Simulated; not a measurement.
Reactions of trisilane (`[SiH3][SiH2][SiH3]`).

Program: an electronic-structure code. Geometries: PBE0-D4/def2-TZVP. ΔE: electronic, gas phase. CCSD(T)/CBS adds triple-zeta CCSD(T) − MP2 to the extrapolated MP2 energy (def2 sets, frozen cores). This one scheme is used for every species. Functionals use def2-TZVPP. For Ge, Se outer-core shells are correlated without core-valence functions, which leaves a few kJ/mol of doubt a bond. Scalar relativity is left out up to krypton. One conformer a species, not always the lowest.

```tsv
reaction	ωB97X-V (kJ/mol)	CCSD/CBS(def2) (kJ/mol)	CCSD(T)/CBS(def2) (kJ/mol)
trisilane + `CBN` → `CBN[SiH3]` + disilane	-28	-32	-30
trisilane + `C[SeH]` → `C[Se][SiH3]` + disilane	-49	-54	-53
trisilane → disilane + `[SiH2]`	254	238	244
trisilane + H₂S → `[SiH3]S` + disilane	-46	-48	-46
trisilane + `B[SiH](O)F` → `B[Si](O)(F)[SiH3]` + disilane	14	16	16
trisilane + `[NH2][GeH3]` → `[SiH3][SiH2][NH][GeH3]` + SiH₄	-42	-46	-44
```

Largest T1 diagnostic: 0.014, for `[SiH2]`.

Wall times of runs on species here: PBE0-D4/def2-TZVP vibrational analysis (13 runs), 0.9 s to 4 min each. They ran on 2 to 4 threads of various AMD EPYC, Arm Neoverse and Intel Xeon processors (where recorded). Some shared hosts; development build.
